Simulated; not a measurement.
All-electron atom: the radon ion Rn3+ in [Hg] 6p3. Calculated with a radial shooting solver on a logarithmic mesh with Libxc functionals: scalar-relativistic Kohn-Sham, LDA (Slater exchange, Perdew-Wang correlation), spin-polarised, spherical densities, finite nucleus; open shells are filled with parallel spins first (spin-orbit coupling, left out, can overturn this in heavy ions); Fermi nuclear charge, rms radius 5.6915 fm.

Normalised radial functions P(r) = r R(r), r in bohr:

```
   r/bohr * 6s down (the largest magnitude, 0.903, reaches the edge; | marks zero)
 0.003005                             |  *
 0.004666                             |  *
 0.007303                             |  *
  0.01143                             | *
  0.01789                             *
    0.028                         *   |
  0.04348                        *    |
  0.06805                            *|
   0.1065                             |      *
   0.1667                             | *
   0.2609                   *         |
   0.4084                             |*
   0.6341                             |              *
   0.9925                      *      |
    1.553  *                          |
    2.431             *               |
    3.806                          *  |
    5.909                             *
```

6s down: eigenvalue -50.158 eV, 5 radial nodes at r = 0.0173, 0.0702, 0.181, 0.402, 0.902 bohr, <r> = 1.77 bohr, 90 % of the charge inside 2.51 bohr.

Timing: the calculation behind this took 0.28 s of wall time on one thread (processor not recorded).
